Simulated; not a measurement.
Reactions of `C=C[SiH2][SiH2]S`.

Program: an electronic-structure code. Geometries: PBE0-D4/def2-TZVP. ΔE: electronic, gas phase. CCSD(T)/CBS adds triple-zeta CCSD(T) − MP2 to the extrapolated MP2 energy (def2 sets, frozen cores). This one scheme is used for every species. DFT in def2-TZVPP. For Br outer-core shells are correlated without core-valence functions, which leaves a few kJ/mol of doubt a bond. Scalar relativity is left out up to krypton. Each species was taken in one conformer, which may not be the lowest.

```csv
reaction,B2PLYP (eV),CCSD(T)/CBS(def2) (eV)
`C=C[SiH2][SiH2]S` + `CNC` → `CN(C)[SiH2]S` + `C=C[SiH3]`,-0.63,-0.60
`C=C[SiH2][SiH2]S` + `OBF` → `OB(F)[SiH2]S` + `C=C[SiH3]`,0.26,0.30
`C=C[SiH2][SiH2]S` + `N[SiH3]` → `[SiH3]N[SiH2]S` + `C=C[SiH3]`,-0.72,-0.68
`C=C[SiH2][SiH2]S` + HCl → `C=C[SiH2][SiH2]Cl` + H₂S,-0.39,-0.34
`C=C[SiH2][SiH2]S` + H₂S → `C=C[SiH2]S` + `[SiH3]S`,-0.64,-0.58
`C=C[SiH2][SiH2]S` + `C=N` → `C=CC=N` + `[SiH3][SiH2]S`,0.07,0.13
`C=C[SiH2][SiH2]S` + `NCF` → `C=CNCF` + `[SiH3][SiH2]S`,0.38,0.45
`C=C[SiH2][SiH2]S` + `OCO` → `OCO[SiH2]S` + `C=C[SiH3]`,-1.04,-0.97
`C=C[SiH2][SiH2]S` + HBr → `C=C[SiH2]Br` + `[SiH3]S`,-1.02,-0.98
`C=C[SiH2][SiH2]S` → `C=C[SiH2]S` + `[SiH2]`,2.33,2.42
```

Largest T1 diagnostic: 0.014, for `[SiH2]`.

Wall times of runs on species here (2 to 14 atoms): PBE0-D4/def2-TZVPP single point (23 runs), 0.2 to 5.5 s each; PBE0-D4/def2-TZVP vibrational analysis (16 runs), 0.9 s to 3.6 min each. They ran on 2 to 4 threads of various AMD EPYC, Arm Neoverse and Intel Xeon processors (where recorded). Some hosts were shared with other jobs. The program was a development build.
